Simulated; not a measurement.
The numbers below are computed, except where a source is named.
Species: Ge3+. Configuration: [Ne] 3s2 3p5.75 3d10 4s1 4p0.25 (fractional occupations, a model configuration). Code: a radial shooting solver on a logarithmic mesh with Libxc functionals. Model: scalar-relativistic Kohn-Sham, AM05, spin-unpolarised, spherical densities, finite nucleus; Fermi nuclear charge, rms radius 4.0742 fm.

Unscreened Slater integrals over Kohn-Sham orbitals (eV).

\begin{tabular}{lr}
integral & value \\ \hline
F0(4p,4p) & 11.591 \\
F2(4p,4p) & 6.1719 \\
F0(4p,4s) & 12.385 \\
G1(4p,4s) & 8.3041 \\
F0(4p,3d) & 14.888 \\
F2(4p,3d) & 3.3310 \\
G1(4p,3d) & 1.2662 \\
G3(4p,3d) & 1.1255 \\
F0(4p,3p) & 15.029 \\
F2(4p,3p) & 2.9928 \\
G0(4p,3p) & 0.77183 \\
G2(4p,3p) & 0.88968 \\
F0(4s,4s) & 13.416 \\
F0(4s,3d) & 16.923 \\
G2(4s,3d) & 1.7457 \\
F0(4s,3p) & 17.119 \\
G1(4s,3p) & 1.1881 \\
F0(3d,3d) & 35.087 \\
F2(3d,3d) & 16.439 \\
F4(3d,3d) & 10.267 \\
F0(3d,3p) & 36.401 \\
F2(3d,3p) & 17.303 \\
G1(3d,3p) & 21.194 \\
G3(3d,3p) & 12.976 \\
F0(3p,3p) & 38.120 \\
F2(3p,3p) & 19.049 \\
\end{tabular}

Derived for the open shells (J is the average intra-shell exchange parameter used in DFT+U). 3p: J = F2/5 = 3.810 eV. 4p: J = F2/5 = 1.234 eV.

Run time: the run behind this took 0.12 s on one thread (processor not recorded).
